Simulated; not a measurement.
C4H12O4Si (SMILES CO[Si](OC)(OC)OC), singlet, at a GFN2-xTB geometry. Base run: R2SCAN/def2-SVP.

The input:
Input:
```yaml
crystal:
  periodic: [false, false, false]
  atoms:
    - {symbol: C, position_ang: [0.01132832, -2.16832170, -1.64339231]}
    - {symbol: O, position_ang: [-0.15947850, -0.79330200, -1.40874417]}
    - {symbol: Si, position_ang: [0.00000000, 0.00000000, -0.00000000]}
    - {symbol: O, position_ang: [-0.54059093, 1.50681021, -0.27677793]}
    - {symbol: C, position_ang: [-1.72004917, 1.88715583, -0.93944629]}
    - {symbol: O, position_ang: [-0.80554751, -0.88398526, 1.09953848]}
    - {symbol: C, position_ang: [-0.82335663, -0.71038489, 2.49397731]}
    - {symbol: O, position_ang: [1.50561694, 0.17047705, 0.58598362]}
    - {symbol: C, position_ang: [2.53207748, 0.99155076, 0.08886129]}
    - {symbol: H, position_ang: [-0.59501310, -2.75220609, -0.95040072]}
    - {symbol: H, position_ang: [1.05893449, -2.45127740, -1.52070063]}
    - {symbol: H, position_ang: [-0.30351537, -2.36603749, -2.66859220]}
    - {symbol: H, position_ang: [-1.69349030, 2.97103348, -1.05673554]}
    - {symbol: H, position_ang: [-2.59743634, 1.60321196, -0.35449886]}
    - {symbol: H, position_ang: [-1.77920041, 1.40987983, -1.91797425]}
    - {symbol: H, position_ang: [0.19287810, -0.67592774, 2.88753531]}
    - {symbol: H, position_ang: [-1.33613017, 0.21675195, 2.75869686]}
    - {symbol: H, position_ang: [-1.35788789, -1.55923627, 2.92173956]}
    - {symbol: H, position_ang: [2.87463202, 0.63131349, -0.88349737]}
    - {symbol: H, position_ang: [2.18133540, 2.01825400, -0.01916034]}
    - {symbol: H, position_ang: [3.35489356, 0.95424029, 0.80358818]}
basis:
  gaussian:
    orbitals: def2-SVP
hamiltonian:
  xc: r2scan
```

Variants of this job, named by their change:

```csv
change,ΔE vs base (eV),<S^2>,outcome
base,0.00,0.000,converged
charge = 0; multiplicity = 3,-,-,cut at the time limit
reference = unrestricted,0.00,0.000,converged
charge = 0; multiplicity = 3; reference = restricted open-shell,-,-,cut at the time limit
charge = -1; multiplicity = 2,3.02,0.752,converged
charge = 1; multiplicity = 2,?,?,converged
```

### Question
Complete the blanks.

### Answer

- charge = 1; multiplicity = 2, ΔE vs base (eV): 9.16
- charge = 1; multiplicity = 2, <S^2>: 0.753

All states are at the same geometry, so the differences are vertical. Another spin state of an ion may lie lower. Anions depend strongly on diffuse functions, and one that lies above the neutral species isn't bound at this level. A row whose <S^2> is well above S(S+1) is a mixture of spin states.
